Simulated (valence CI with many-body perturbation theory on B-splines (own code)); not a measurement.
Results of a calculation; reference values are marked as such.
**From CI to CI+MBPT in Cm LXXIII**

Level of theory: configuration interaction combined with many-body perturbation theory (CI+MBPT): six valence electrons over a frozen Dirac-Fock core [Ar], a basis of 7 s, 7 p, 8 d, 6 f, 4 g, 1 h functions for each j, with the one-electron correlation potential Σ1 (screened to all orders), the two-electron term Σ2, the three-electron term Σ3, Breit, model QED; selected single and double excitations, second order for the rest, scaled by the run's own slope (own B-spline code, finite nucleus).

No measured spectrum was set against this ion. As an estimate, large intervals hold to a few tenths of a per cent, small ones and those within an open d or f shell to about a per cent. Core correlation moves these levels by up to 15000 cm⁻¹, and in measured spectra 5 to 20 % of such shifts remained as error; rates that hang on mixing are uncertain with them. Among the levels kept, up to 640 cm⁻¹ of a level comes from second order outside the variational space, and about a tenth of that is noise between levels of different J, which matters for small intervals. The list stops below the first excitations out of the core. Only levels of the ground parity were solved; by the run's estimate the other parity begins above the list, which can be wrong where configurations are misplaced.

Each rung adds one term. CI alone is the Dirac-Coulomb CI over the frozen core; QED comes last and gives the full result, which names the levels. Energies are above (3d3/2^4 3d5/2^2) J=4 on the same rung, in eV.

Levels are named by their leading jj configuration (3d3/2^4 stands for four electrons in 3d with j = 3/2), which in mixed levels can hold well under half, so a name can repeat and another be missing. Letters in brackets count levels of one name in rising energy.

```tsv
Level	CI alone	+ Σ1	+ Σ2	+ Σ3	+ Breit	Full
(3d3/2^4 3d5/2^2) J=2	11.04	11.04	10.53	10.39	12.20	12.20
(3d3/2^4 3d5/2^2) J=0	38.54	38.56	37.61	37.48	41.45	41.45
(3d3/2^3 3d5/2^3) J=4 [a]	233.41	234.00	235.15	235.28	230.89	231.47
(3d3/2^3 3d5/2^3) J=3 [a]	232.64	233.23	234.23	234.38	231.25	231.83
(3d3/2^3 3d5/2^3) J=1 [a]	239.10	239.69	240.41	240.46	238.78	239.36
(3d3/2^3 3d5/2^3) J=6	246.96	247.55	248.93	248.73	239.69	240.27
(3d3/2^3 3d5/2^3) J=5	245.98	246.57	247.69	247.74	240.77	241.34
(3d3/2^3 3d5/2^3) J=2 [a]	255.09	255.69	256.10	255.97	252.49	253.07
(3d3/2^3 3d5/2^3) J=3 [b]	257.80	258.40	258.89	259.02	254.42	255.00
(3d3/2^3 3d5/2^3) J=0	268.72	269.32	269.28	269.57	266.07	266.65
(3d3/2^3 3d5/2^3) J=4 [b]	278.37	278.97	279.31	279.28	274.47	275.05
(3d3/2^3 3d5/2^3) J=1 [b]	277.62	278.22	278.18	278.31	277.22	277.80
(3d3/2^3 3d5/2^3) J=3 [c]	279.79	280.39	280.48	280.56	277.37	277.95
(3d3/2^3 3d5/2^3) J=2 [b]	280.08	280.69	280.68	280.77	277.93	278.52
```

How does the ionisation energy move along the ladder, and which term matters most?

CI alone 8992.9, + Σ1 8995.1, + Σ2 9008.8, + Σ3 9009.0, + Breit 9003.4, + QED 9003.3 eV. The largest step is Σ2, 13.7 eV. NIST lists 9000 ± 70 eV (theoretical).

Run time: the run behind this took 2.8 min of wall time on one thread of Intel Xeon at 2.3 GHz. The host was shared with other jobs, which can slow a run.
